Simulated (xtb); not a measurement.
The xtb input:
```
$ xtb mol.xyz --gfn 2 --uhf 2 --alpb water --json

# file mol.xyz
6

Cl     2.09141099     0.25449089     0.59949348
C      1.01747801    -0.42814838    -0.55146569
C     -0.38233112    -0.26504350    -0.44338425
Cl    -1.12195689     1.23301851    -0.87628124
Cl    -1.28150018    -1.18533211     0.70691994
H      1.49390213    -0.97786253    -1.34314731
```

Task: Estimate the total energy that GFN2-xTB with ALPB(water) (xtb) returns for this input.

Result: -18.3074 Eh

Task: Give the partial charges in atom order at the level GFN2-xTB with ALPB(water).

Result: Cl1 -0.07, C2 -0.01, C3 0.11, Cl4 -0.09, Cl5 -0.09, H6 0.14

Task: Estimate the dipole moment that GFN2-xTB with ALPB(water) returns for this input.

Result: 1.12 D
